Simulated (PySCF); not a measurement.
BH4O4, SMILES O[B-](O)(O)O, charge -1. Heavy atoms are numbered as in [OH:1][B-:2]([OH:3])([OH:4])[OH:5]. Hydrogens are named by the atom that carries them.

Geometry optimised at PBE0-D3(BJ)/def2-SVPD. Other conformers were not sampled.

Calculation: M06-2X/def2-SVPD run with PySCF.

Mulliken values depend strongly on the basis, most of all with diffuse functions as here. ESP charges are fitted to the potential on shells at 1.4 to 2.0 van der Waals radii. Atomic charges (e), one atom of each kind:

```tsv
atom	meta-Löwdin	ESP fit	IAO	Mulliken
O1 (OH)	-0.69	-1.01	-0.73	-0.61
B2	0.55	1.33	0.60	0.86
H on O1	0.30	0.42	0.33	0.14
```
